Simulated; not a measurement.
Charge is removed step by step from the 7s1/2 level of neutral dubnium, starting from [Rn] 5f14 6d3 7s2. Calculated with a radial shooting solver on a logarithmic mesh with Libxc functionals: Dirac Kohn-Sham, PBE, spin-unpolarised, spherical densities, finite nucleus; open shells are shared between the two j in proportion to 2j + 1; Fermi nuclear charge, rms radius 5.96 fm (estimated from 0.836 A^(1/3) + 0.57 fm).

removed (e)	E - E(0) (eV)	eigenvalue (eV)	E minus straight line (eV)
0	0.000	-6.392	0.000
0.1	0.669	-6.990	-0.283
0.2	1.398	-7.599	-0.505
0.3	2.189	-8.218	-0.666
0.4	3.042	-8.846	-0.764
0.5	3.959	-9.482	-0.799
0.6	4.939	-10.126	-0.771
0.7	5.984	-10.778	-0.677
0.8	7.095	-11.437	-0.518
0.9	8.272	-12.104	-0.292
1	9.516	-12.777	0.000

Removing the whole electron costs 9.516 eV by Delta-SCF, against 6.392 eV from minus the eigenvalue at the starting occupation. Slater's transition state (half an electron removed) gives 9.482 eV. Integrating minus the eigenvalue over the occupation (Janak's theorem) gives 9.516 eV. The mean slope of the eigenvalue, de/dn, is 6.39 eV per electron.

Run times: 11 timed runs behind this needed 0.23 to 0.36 s of wall time each (median 0.28 s), on one thread (processor not recorded).
